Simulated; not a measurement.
Reaction (homolysis of the C–O bond): `CO[CH2][GeH3]` → `[CH2][GeH3]`• + `C[O]`•

Isolated molecules relaxed with PBE0-D4/def2-TZVP; ΔE leaves out vibrations. CCSD(T)/CBS is the MP2 limit (def2-TZVPP, def2-QZVPP) plus CCSD(T) − MP2 in def2-TZVPP, frozen cores. DFT in def2-TZVPP. No spin–orbit coupling; open shells (•) take unrestricted orbitals. For Ge outer-core shells are correlated without core-valence functions, which leaves a few kJ/mol of doubt a bond. Scalar relativity is left out up to krypton. Each species was taken in one conformer, which may not be the lowest.

`CO[CH2][GeH3]`:

Cartesian coordinates in Å:
```
C -1.754 -0.362 -0.983
O -0.827 -0.420 0.068
C 0.358 0.273 -0.225
Ge 1.569 0.118 1.318
H -1.348 -0.811 -1.900
H -2.044 0.675 -1.204
H -2.638 -0.921 -0.675
H 0.158 1.335 -0.428
H 0.850 -0.140 -1.119
H 2.870 0.878 1.001
H 1.895 -1.359 1.583
H 0.913 0.734 2.563
```

`[CH2][GeH3]`•:

```xyz
7

C     0.639    0.970   -0.033
Ge   -0.422   -0.630    0.009
H     1.677    0.962   -0.345
H     0.248    1.928    0.290
H    -0.012   -1.566   -1.140
H    -0.219   -1.388    1.337
H    -1.912   -0.275   -0.119
```

`C[O]`•:

Cartesian coordinates in Å:
```
C -0.021 0.001 -0.049
O 0.988 -0.703 0.518
H -0.416 0.649 0.758
H -0.863 -0.626 -0.378
H 0.313 0.678 -0.849
```

CCSD(T)/CBS gives +87.7 kcal/mol.

Q: Another level gave +77.0 kcal/mol. Which?
A. PBE-QIDH/def2-TZVPP
B. r2SCAN-D4/def2-TZVPP
C. BLYP-D4/def2-TZVPP
D. revPBE/def2-TZVPP

A: B. r2SCAN-D4 77.0, BLYP-D4 79.6, PBE-QIDH 84.7, revPBE 75.3 kcal/mol.

Largest T1 diagnostic among the species: 0.019.

The D4 term adds +2.8 kcal/mol with B3LYP and +1.6 kcal/mol with PBE0; it sums over pairs of atoms, weighted by their polarisabilities, and B3LYP, whose exchange is more repulsive, gets the larger term. From PBE to PBE0 (25 % exact exchange), in def2-TZVPP and without D4, ΔE moves by −1.7 kcal/mol: exact exchange takes away binding that semilocal exchange gives to molecules. At CCSD(T), def2-SVP lies −4.0 kcal/mol from the extrapolated value and def2-TZVPP −3.1 kcal/mol: correlation converges slowly with the basis, and small sets miss more of it in the bonded molecule than in its fragments.

CCSD(T)/CBS has its own doubt, a few kJ/mol and more with outer-core shells, so smaller differences from it don't rank the levels.

B3LYP here is the variant with VWN-RPA as its local correlation; programs differ in this.

Wall times of runs on species here (5 to 12 atoms): BLYP-D4/def2-TZVPP single point (3 runs), 2.2 to 2.3 s each; PBE0-D4/def2-TZVPP single point (3 runs), 2.6 to 3.7 s each; r2SCAN-D4/def2-TZVPP single point (3 runs), 4.6 to 6 s each; MP2/def2-QZVPP single point (3 runs), 8 to 29 s each; PBE0-D4/def2-TZVP vibrational analysis (3 runs), 23 s to 2.6 min each; CCSD(T)/def2-TZVPP single point (3 runs), 9.5 s to 3.7 min each. They ran on 2 to 4 threads of Arm Neoverse V2 (where recorded). Some hosts were shared, so the times are rough. The program was a development build.
